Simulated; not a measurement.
Species: the beryllium ion Be3+. Configuration: 1s0.75 2p0.25 (fractional occupations, a model configuration).

All-electron calculation, Dirac Kohn-Sham, revPBE, spin-unpolarised, spherical densities, finite nucleus; open shells are shared between the two j in proportion to 2j + 1; Fermi nuclear charge, rms radius 2.519 fm. Program: a radial shooting solver on a logarithmic mesh with Libxc functionals.

Energy parts (hartree):
| part | energy |
|---|---|
| total | -6.41599 |
| kinetic | 6.40711 |
| electron-nucleus | -12.90268 |
| Hartree | 0.88586 |
| exchange-correlation | -0.80629 |

Orbitals (lengths in bohr, moments of r in powers of bohr; <r^-3> diverges for s and p1/2; r(90%) holds 90 % of the orbital's charge):
| orbital | occ. | eigenvalue (hartree) | <r> | <r^-3> | r(90%) | <r^2> | small-component weight |
|---|---|---|---|---|---|---|---|
| 1s1/2 | 0.75 | -7.14947 | 0.3770 | - | 0.672 | 0.1906 | 2.13e-04 |
| 2s1/2 | 0 | -1.53011 | 1.620 | - | 2.48 | 3.066 | 4.45e-05 |
| 2p1/2 | 0.0833333 | -1.45269 | 1.401 | - | 2.26 | 2.371 | 4.31e-05 |
| 2p3/2 | 0.166667 | -1.45238 | 1.402 | 2.027 | 2.26 | 2.372 | 4.31e-05 |

The highest occupied level is 2p3/2 at -39.521 eV. The configuration is held as typed, so some empty levels lie below it. The electron density at the nucleus is 15.61 e/bohr^3. Summed over all electrons, <r^2> = 0.7359 bohr^2, which gives a Langevin (diamagnetic) susceptibility term of -0.583 x 10^-6 cm^3/mol.

The calculation behind this took 0.05 s of wall time on one thread (processor not recorded).
